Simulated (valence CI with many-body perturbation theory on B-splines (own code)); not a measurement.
# Bh LXXVI: E2, M1 decay

Method: valence CI with perturbative core correlation (CI+MBPT): four valence electrons over a frozen Dirac-Fock core [Ar] 3d10, a basis of 11 s, 11 p, 10 d, 8 f, 5 g, 2 h functions for each j, with the one-electron correlation potential Σ1, the two-electron term Σ2, the three-electron term Σ3, Breit, model QED; selected CI, second order for the rest, scaled by the run's own slope (own B-spline code, finite nucleus).

No measured spectrum was set against this ion. As an estimate, large intervals hold to a few tenths of a per cent, small ones and those within an open d or f shell to about a per cent. Among the levels kept, up to 570 cm⁻¹ of a level comes from second order outside the variational space, and about a tenth of that is noise between levels of different J, which matters for small intervals.

Lines 1 to 15 of 15 in falling wavelength, among levels below 2526.7 eV, chosen from the decays that carry over 1 % of a level's rate. Wavelengths and rates use the calculated energies. Electric multipoles are in the length gauge, E1 and E2 with the static RPA response of the core. S is in atomic units (e²a₀⁴ for E2 and M2, e²a₀⁶ for E3), for M1 in squared Bohr magnetons. Weak lines are less certain than strong ones. Lines between different terms over intervals too small for the method are left out, as are lines whose strength nearly cancels.

Levels are named by their leading jj configuration (3d3/2^4 stands for four electrons in 3d with j = 3/2), which in mixed levels can hold well under half, so a name can repeat and another be missing. Letters in brackets count levels of one name in rising energy.

| λ vac (nm) | Upper | Lower | Type | A (s⁻¹) | S (a.u.) |
| --- | --- | --- | --- | --- | --- |
| 1.797 | (4s 4p1/2 4p3/2 4d5/2) J=4 [a] | (4s 4p1/2^2 4d5/2) J=3 | M1 | 1.64e+09 | 3.17e+00 |
| 1.740 | (4s^2 4p3/2 4d5/2) J=4 | (4s^2 4p1/2 4d5/2) J=3 | M1 | 1.59e+09 | 2.79e+00 |
| 1.740 | (4s^2 4p3/2 4d5/2) J=4 | (4s^2 4p1/2 4d5/2) J=3 | E2 | 1.77e+08 | 2.27e-03 |
| 1.735 | (4s^2 4p3/2 4d5/2) J=4 | (4s^2 4p1/2 4d5/2) J=2 | E2 | 3.23e+08 | 4.08e-03 |
| 1.719 | (4s^2 4p1/2 4p3/2) J=1 | (4s^2 4p1/2^2) J=0 | M1 | 2.08e+09 | 1.17e+00 |
| 1.703 | (4s^2 4p1/2 4p3/2) J=2 | (4s^2 4p1/2^2) J=0 | E2 | 4.41e+08 | 2.82e-03 |
| 1.670 | (4s^2 4p3/2^2) J=0 | (4s^2 4p1/2 4p3/2) J=2 | E2 | 1.21e+09 | 1.40e-03 |
| 1.655 | (4s^2 4p3/2^2) J=0 | (4s^2 4p1/2 4p3/2) J=1 | M1 | 3.36e+09 | 5.64e-01 |
| 1.040 | (4s 4p1/2 4p3/2 4d3/2) J=4 | (4s^2 4p1/2 4p3/2) J=2 | E2 | 4.56e+09 | 4.46e-03 |
| 1.032 | (4s 4p1/2^2 4d3/2) J=2 | (4s^2 4p1/2^2) J=0 | E2 | 5.33e+09 | 2.79e-03 |
| 1.030 | (4p1/2^2 4d3/2^2) J=2 | (4s 4p1/2^2 4d3/2) J=2 | E2 | 1.10e+10 | 5.69e-03 |
| 1.024 | (4p1/2^2 4d3/2^2) J=2 | (4s 4p1/2^2 4d3/2) J=1 | E2 | 5.16e+09 | 2.59e-03 |
| 1.016 | (4p1/2^2 4d3/2^2) J=0 | (4s 4p1/2^2 4d3/2) J=2 | E2 | 1.69e+10 | 1.64e-03 |
| 0.8566 | (4s^2 4p1/2 4f5/2) J=2 | (4s^2 4p1/2^2) J=0 | E2 | 1.19e+10 | 2.45e-03 |
| 0.8498 | (4s^2 4p3/2^2) J=2 | (4s^2 4p1/2^2) J=0 | E2 | 5.34e+09 | 1.06e-03 |

The run behind this took 2.6 min of wall time on one thread of Arm Neoverse V1. The host was shared with other jobs, which can slow a run.
